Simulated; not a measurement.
Reactions of BH₃O₂S, SMILES `OB(O)S`.

Gas-phase electronic energies from the program, PBE0-D4/def2-TZVP geometries. CCSD(T)/CBS is the MP2 limit (def2-TZVPP, def2-QZVPP) plus CCSD(T) − MP2 in def2-TZVPP, frozen cores. This one scheme is used for every species. Functionals use def2-TZVPP. No spin–orbit coupling; open shells (•) take unrestricted orbitals. Elements past krypton have def2 core potentials. For Hf, Mg, Se, Zr outer-core shells are correlated without core-valence functions, which leaves a few kJ/mol of doubt a bond. Scalar relativity is left out up to krypton. Each species was taken in one conformer, which may not be the lowest. Close contacts that the SMILES don't draw, and that count in the energies: H···Hf 2.67 Å in `CC[Se][Hf]([Cl])([Cl])[Cl]`.

```tsv
reaction	CCSD(T)/CBS(def2) (kJ/mol)
`OB(O)S` + `CBS[SiH2]C` → `C[SiH2]SB(O)O` + `CBS`	?
`OB(O)S` + `C[CH2][Mg][Cl]` → `CCB(O)S` + `[OH][Mg][Cl]`	?
`OB(O)S` + `[NH2][Zr]([Cl])([Cl])[Cl]` → `OB(S)Cl` + `[NH2][Zr]([OH])([Cl])[Cl]`	56
`OB(O)S` + `FC([SiH3])[SiH2][SiH3]` → `OB(S)[SiH2][SiH3]` + `OC(F)[SiH3]`	169
`OB(O)S` + `COCF` → `COB(O)S` + `OCF`	4
`OB(O)S` + `[OH]`• → `OB(O)[S]`• + H₂O	-133
`OB(O)S` + `CC[Se][Hf]([Cl])([Cl])[Cl]` → `CC[Se]B(O)O` + `[SH][Hf]([Cl])([Cl])[Cl]`	?
`OB(O)S` + `[SiH3]Cl` → `OB(S)[SiH2]Cl` + H₂O	132
`OB(O)S` + `BCCBC` → `BB(O)S` + `CBCCO`	222
`OB(O)S` + `CSS[SiH3]` → `CSSB(O)O` + `[SiH3]S`	-11
```

Problem. Fill in the missing values. (An estimate is asked.)

Solution. The program gave: `OB(O)S` + `CBS[SiH2]C` → `C[SiH2]SB(O)O` + `CBS`: -13.7 kJ/mol; `OB(O)S` + `C[CH2][Mg][Cl]` → `CCB(O)S` + `[OH][Mg][Cl]`: -33.2 kJ/mol; `OB(O)S` + `CC[Se][Hf]([Cl])([Cl])[Cl]` → `CC[Se]B(O)O` + `[SH][Hf]([Cl])([Cl])[Cl]`: +9.4 kJ/mol.

Largest T1 diagnostic: 0.016, for `[NH2][Zr]([OH])([Cl])[Cl]`.

Wall-clock times of runs on species here (2 to 15 atoms): PBE0-D4/def2-TZVPP single point (30 runs), 0.2 to 17 s each on 2 to 4 threads, plus one NVIDIA H100 GPU for 4 of the runs; PBE0-D4/def2-TZVP vibrational analysis (24 runs), 0.8 s to 5.7 min each on 2 to 4 threads, plus one NVIDIA H100 GPU for 2 of the runs. They ran on various AMD EPYC, Arm Neoverse and Intel Xeon processors (where recorded). Some hosts and some GPUs were shared, and the program was a development build.
